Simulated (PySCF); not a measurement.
Magnetic susceptibility: `N[Si@@H]([SiH3])C1CC1`, C3H11NSi2

Cartesian coordinates in Å; atom numbers follow the order of the lines, from 1:
```xyz
17

N    -0.527    1.368   -1.187
Si   -0.625    0.731    0.418
Si   -2.496   -0.615    0.465
C     0.965   -0.248    0.695
C     1.519   -1.116   -0.399
C     2.257    0.112    0.019
H    -1.347    1.783   -1.596
H     0.287    1.893   -1.464
H    -0.613    1.793    1.456
H    -3.568   -0.144   -0.420
H    -2.242   -2.007    0.083
H    -3.089   -0.661    1.805
H     1.076   -0.651    1.696
H     1.933   -2.080   -0.142
H     1.019   -1.100   -1.356
H     2.268    0.954   -0.656
H     3.178   -0.002    0.573
```

Computed, not measured: PySCF 2.14.0, GIAO PBE/pcSseg-1 magnetisability, rotational g tensor and spin-rotation constants, non-relativistic, gas phase. Geometry: GFN2-xTB.

(1) How diamagnetic is it, and how anisotropic?

(2) Split it along the inertial axes a, b, c into diamagnetic and paramagnetic parts about the centre of mass, with the quadrupole moment.

(3) And the rotational g tensor?

Answers

(1) Isotropic -1458 × 10⁻³⁰ J/T², or -87.8 × 10⁻⁶ cm³/mol; principal values -1581, -1405, -1389 × 10⁻³⁰ J/T², anisotropy 184 × 10⁻³⁰ J/T² (root of half the summed squared differences of the principal values). The susceptibility is in cgs units.

(2) 
```tsv
axis	χ (10⁻⁶ cm³/mol)	diamagnetic (10⁻⁶ cm³/mol)	paramagnetic (10⁻⁶ cm³/mol)	summed x² of all electrons (Å²)	quadrupole Θ (D Å)
a	-84.3	-467.2	382.9	202.4	-1.77
b	-91.2	-1020.7	929.5	71.9	+6.58
c	-88.0	-1163.9	1075.9	38.2	-4.81
```
Anisotropies 2χaa − χbb − χcc = +10.7 and 2χbb − χaa − χcc = -10.1 × 10⁻⁶ cm³/mol. Θ is traceless in Buckingham's convention.

(3) 
| axis | rotational constant (GHz) | g | nuclear part | electronic part |
| --- | --- | --- | --- | --- |
| a | 3.6472 | -0.0190 | 0.6370 | -0.6561 |
| b | 1.3684 | -0.0059 | 0.5917 | -0.5976 |
| c | 1.1753 | -0.0031 | 0.5910 | -0.5941 |

Asymmetric top; isotopes 12C, 1H, 14N, 28Si; no vibrational averaging.

Run time: the PySCF run behind this (17 atoms in its input) needed 62 s (wall time) on one thread of Arm Neoverse N1, with a peak memory of 0.65 GiB. The host was shared with other jobs, which can slow a run.
